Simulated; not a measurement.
Consider the hydrogenolysis of a B–Al bond: `C[B]([GeH3])[AlH][F]` + H₂ → `C[BH][GeH3]` + `[F][AlH2]`.

Computed with an electronic-structure code on PBE0-D4/def2-TZVP structures; ΔE is electronic, products minus reactants. CCSD(T)/CBS adds triple-zeta CCSD(T) − MP2 to the extrapolated MP2 energy (def2 sets, frozen cores). This one scheme is used for every species. Functionals use def2-TZVPP. For Ge outer-core shells are correlated without core-valence functions, which leaves a few kJ/mol of doubt a bond. Scalar relativity is left out up to krypton. One conformer a species, not always the lowest.

CCSD(T)/CBS gives -10.1 kcal/mol.

Another level gave -11.5 kcal/mol. Which?
A. LDA (SPW92)/def2-TZVPP
B. CAM-B3LYP/def2-TZVPP
C. r2SCAN-D4/def2-TZVPP
D. ωB97M-V/def2-TZVPP

D. ωB97M-V -11.5, r2SCAN-D4 -9.3, CAM-B3LYP -13.6, LDA (SPW92) -8.1 kcal/mol.

Largest T1 diagnostic among the species: 0.013.

From r2SCAN to r2SCAN0 (25 % exact exchange), in def2-TZVPP and without D4, ΔE moves by −1.3 kcal/mol. The D4 term adds +2.2 kcal/mol with B3LYP and +1.3 kcal/mol with PBE0; it sums over pairs of atoms, weighted by their polarisabilities, and B3LYP, whose exchange is more repulsive, gets the larger term. In def2-TZVPP, CCSD(T) changes the Hartree–Fock value by +7.4 kcal/mol (the triples alone add +1.3 kcal/mol) and MP2 changes it by +7.2 kcal/mol.

B3LYP here is the variant with VWN-RPA as its local correlation; programs differ in this.

CCSD(T)/CBS has its own doubt, a few kJ/mol and more with outer-core shells, so smaller differences from it don't rank the levels.

Wall-clock times of runs on species here (2 to 12 atoms): PBE0-D4/def2-TZVPP single point (4 runs), 0.05 to 6 s each; B97M-V/def2-TZVPP single point (4 runs), 0.15 to 15 s each; PBE0-D4/def2-TZVP relaxation (4 runs), 0.15 to 54 s each; PBE0-D4/def2-TZVP vibrational analysis (4 runs), 0.15 s to 4.2 min each. They ran on 2 to 4 threads of Arm Neoverse V1 or Arm Neoverse V2 (where recorded). Some hosts were shared, so the times are rough. The program was a development build.
